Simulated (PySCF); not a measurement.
SMILES c1ccnc(c1)C=Cc1[se]ccc1 (GFN2-xTB optimised geometry):

```
22

C      0.222    -0.570     0.000
C     -0.493     0.568     0.000
C     -1.920     0.638     0.000
C     -2.676     1.784     0.000
C     -4.072     1.591     0.000
C     -4.465     0.290     0.000
Se    -3.034    -0.885     0.000
C      1.667    -0.608     0.000
C      2.348    -1.832     0.000
C      3.730    -1.832     0.000
C      4.399    -0.617     0.000
C      3.638     0.544     0.000
N      2.322     0.558     0.000
H     -0.290    -1.528     0.000
H      0.038     1.510     0.000
H     -2.226     2.763     0.000
H     -4.770     2.411     0.000
H     -5.477    -0.075     0.000
H      1.793    -2.758     0.000
H      4.279    -2.763     0.000
H      5.477    -0.571     0.000
H      4.111     1.519     0.000
```

Level of theory: PySCF 2.14.0 with PBE/def2-SVP.

**Question.** What are the frontier orbital energies and the dipole moment?

**Answer.** HOMO-2 -5.95 eV, HOMO-1 -5.63 eV, HOMO -5.01 eV, LUMO -2.50 eV, LUMO+1 -1.42 eV; dipole moment 1.01 D.

On the same geometry PySCF 2.14.0 with PBE0/def2-SVP gives HOMO-2 -7.28 eV, HOMO-1 -6.99 eV, HOMO -5.88 eV, LUMO -1.81 eV, LUMO+1 -0.51 eV; dipole moment 1.04 D.

Meta-Löwdin charges at PBE/def2-SVP: C1 -0.13, C2 -0.08, C3 -0.11, C4 -0.13, C5 -0.13, C6 -0.25, Se7 0.28, C8 0.11, C9 -0.13, C10 -0.08, C11 -0.14, C12 0.01, N13 -0.25, H14 0.09, H15 0.13, H16 0.12, H17 0.12, H18 0.13, H19 0.11, H20 0.11, H21 0.11, H22 0.11.
